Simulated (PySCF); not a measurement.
AcOCl, singlet: molecular constants

Level of theory: B3LYP in PySCF with Ac Stuttgart RSC 1997 with ECP60, O def2-SVP, Cl def2-SVP; scalar-relativistic core potentials, no spin–orbit coupling; density-fitted integrals.

The structure is a minimum.

- Point group: Cs
- Bond lengths: Ac–Cl 2.749 Å, Ac–O 1.966 Å
- Bond angles: Cl–Ac–O 114.7°
- Zero-point energy: 6.9 kJ/mol
- Rotational constants: 0.3902, 0.06607, 0.0565 cm⁻¹
- Enthalpy at 298.15 K above 0 K: 13.18 kJ/mol
- Lowest empty level: -2.65 eV
- Highest occupied level: -6.35 eV
- Principal polarisabilities: 40.7, 55.8, 70.8 bohr³
- Rotational symmetry number: 1
- Heat capacity Cp at 298.15 K: 51.5 J/(mol K)
- Principal quadrupole moments (Buckingham, traceless) about the centre of mass: -23.76, 6.50, 17.26 D Å
- Dipole moment: 8.07 D
- Entropy at 298.15 K and 1 bar: 310.8 J/(mol K)

Harmonic modes (masses in u: Ac 227.028, O 15.995, Cl 34.969):
```json
{"symmetry": "a'", "ω (cm⁻¹)": "113", "IR (km/mol)": "27.4", "μ (u)": "19.54"}
{"symmetry": "a'", "ω (cm⁻¹)": "283", "IR (km/mol)": "62.9", "μ (u)": "39.47"}
{"symmetry": "a'", "ω (cm⁻¹)": "759", "IR (km/mol)": "182", "μ (u)": "17.02"}
```

Charges (e):
```json
{"atom": "Ac1", "Mulliken": "0.74", "Löwdin": "0.24", "polar tensor": "1.79", "Mayer order to Ac1": "–"}
{"atom": "O2", "Mulliken": "-0.42", "Löwdin": "-0.28", "polar tensor": "-1.07", "Mayer order to Ac1": "2.38"}
{"atom": "Cl3", "Mulliken": "-0.32", "Löwdin": "0.03", "polar tensor": "-0.73", "Mayer order to Ac1": "1.21"}
```

Mulliken populations on Ac1 (electrons outside its core potential): s 4.16, p 12.12, d 11.50, f 0.49.

Outer orbital energies (eV). occupied: -19.39, -17.44, -8.19, -7.73, -7.71, -7.02, -6.86, -6.35; empty: -2.65, -1.28, -1.24, -0.34.

Formally Ac is in oxidation state +3, with 0 electrons left for the f, d and s shells; the Mulliken f population is 0.49.

Other isomers or separated fragments may lie lower. With an element this heavy the missing spin–orbit coupling can shift these numbers.

The final relaxation and frequency run took 96 s on 2 threads of a shared Arm Neoverse V2 host, with 119 basis functions and 14 gradients; the process peaked at 1.5 GiB. Launch command: `OMP_NUM_THREADS=2 python axn.py task.json out`.
